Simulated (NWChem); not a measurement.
System: GaNH$_{4}$Cl$_{2}$; SMILES of its parts N.[Cl][GaH][Cl]

Output (shortened):

```
             Northwest Computational Chemistry Package (NWChem) 7.3.0
             --------------------------------------------------------

 CS  symmetry detected

                             Geometry "geometry" -> ""
                             -------------------------

 Output coordinates in angstroms (scale by  1.889725989 to convert to a.u.)

  No.       Tag          Charge          X              Y              Z
 ---- ---------------- ---------- -------------- -------------- --------------
    1 Ga                  31.0000    -0.14085937     0.52561659     0.00000000
    2 H                    1.0000    -0.59143474     2.01661235     0.00000000
    3 Cl                  17.0000     0.71868382    -0.32126810    -1.82505193
    4 Cl                  17.0000     0.71868382    -0.32126810     1.82505193
    5 N                    7.0000    -1.86742601    -0.66896653     0.00000000
    6 H                    1.0000    -2.75944329    -0.17371222     0.00000000
    7 H                    1.0000    -1.82287471    -1.26556652     0.82875337
    8 H                    1.0000    -1.82287471    -1.26556652    -0.82875337

 Effective nuclear repulsion energy (a.u.)     454.9523065046

      Symmetry information
      --------------------

 Group name             Cs
 Group number              2
 Group order               2
 No. of unique centers     6

                                 NWChem DFT Module
                                 -----------------

 Summary of "ao basis" -> "ao basis" (spherical)
 ------------------------------------------------------------------------------
       Tag                 Description            Shells   Functions and Types
 ---------------- ------------------------------  ------  ---------------------
 Ga                         def2-svp                12       32   5s4p3d
 H                          def2-svp                 3        5   2s1p
 Cl                         def2-svp                 8       18   4s3p1d
 N                          def2-svp                 6       14   3s2p1d

      Symmetry analysis of basis
      --------------------------

        a'         63
        a"         39

            General Information
            -------------------
          SCF calculation type: DFT
          Wavefunction type:  closed shell.
          No. of atoms     :     8
          No. of electrons :    76
           Alpha electrons :    38
            Beta electrons :    38
          Charge           :     0
          Spin multiplicity:     1
          Use of symmetry is: on ; symmetry adaption is: on
          Maximum number of iterations: 150
          AO basis - number of functions:   102
                     number of shells:    46
          Convergence on energy requested:  1.00D-06
          Convergence on density requested:  1.00D-05
          Convergence on gradient requested:  5.00D-04

              XC Information
              --------------
                    Becke 1988 Exchange Functional  1.000
              Lee-Yang-Parr Correlation Functional  1.000

             Grid Information
             ----------------
          Grid used for XC integration:  medium
          Radial quadrature: Mura-Knowles
          Angular quadrature: Lebedev.
          Tag              B.-S. Rad. Rad. Pts. Rad. Cut. Ang. Pts.
          ---              ---------- --------- --------- ---------
          Ga                  1.30      112           9.0       590
          H                   0.35       45          10.0       434
          Cl                  1.00       88          11.0       590
          N                   0.65       49           9.0       434
          Grid pruning is: on
          Number of quadrature shells:   384
          Spatial weights used:  Erf1

      Superposition of Atomic Density Guess
      -------------------------------------

 Sum of atomic energies:       -2897.86419708

      Non-variational initial energy
      ------------------------------

 Total energy =   -2898.903101
 1-e energy   =   -4937.899279
 2-e energy   =    1584.043871
 HOMO         =      -0.377250
 LUMO         =       0.054435

      Symmetry analysis of molecular orbitals - initial
      -------------------------------------------------

  Numbering of irreducible representations:

     1 a'          2 a"

  Orbital symmetries:

     1 a'          2 a'          3 a"          4 a'          5 a'
     6 a"          7 a'          8 a'          9 a'         10 a"
    11 a'         12 a"         13 a'         14 a'         15 a"
    16 a"         17 a'         18 a'         19 a"         20 a'
    21 a'         22 a'         23 a"         24 a'         25 a'
    26 a"         27 a'         28 a"         29 a'         30 a"
    31 a'         32 a"         33 a'         34 a'         35 a"
    36 a"         37 a'         38 a'         39 a'         40 a'
    41 a"         42 a'         43 a'         44 a"         45 a'
    46 a'         47 a'         48 a"

     ---------------------------------------------
      Total Density - Mulliken Population Analysis
     ---------------------------------------------

    Atom       Charge   Shell Charges
 -----------   ------   -------------------------------------------------------
    1 Ga  31    30.01   2.00  2.00  2.00  0.87  0.11  6.00  5.98  0.61  0.34  8.10  1.83  0.18
    2 H    1     1.17   0.68  0.48  0.01
    3 Cl  17    17.56   2.00  1.99  1.23  0.72  5.94  2.20  3.46  0.01
    4 Cl  17    17.56   2.00  1.99  1.23  0.72  5.94  2.20  3.46  0.01
    5 N    7     7.44   1.99  1.01  0.41  2.46  1.57  0.01
    6 H    1     0.75   0.58  0.12  0.04
    7 H    1     0.76   0.58  0.13  0.04
    8 H    1     0.76   0.58  0.13  0.04

[...]
```

Level: BLYP/def2-SVP. Geometry: optimised at PBE0/def2-SVP.

Q: Which NWChem input produces such a log?

A: Several could match; the one computed here: the input that was run:
```
start job
memory heap 200 mb stack 900 mb global 1100 mb
geometry units angstroms noautoz
  Ga    -0.090322     0.535441     0.013618
  H     -0.361714     2.054567     0.225016
  Cl     0.796090    -0.619577     1.646738
  Cl     0.527171    -0.165084    -1.964962
  N     -1.940327    -0.457220     0.026535
  H     -2.765674     0.127204     0.161526
  H     -2.027272    -0.947378    -0.866175
  H     -1.905048    -1.153600     0.773905
end
basis spherical
  Ga library def2-svp
  H library def2-svp
  Cl library def2-svp
  N library def2-svp
end
dft
  xc becke88 lyp
  iterations 150
  mulliken
end
task dft energy
```
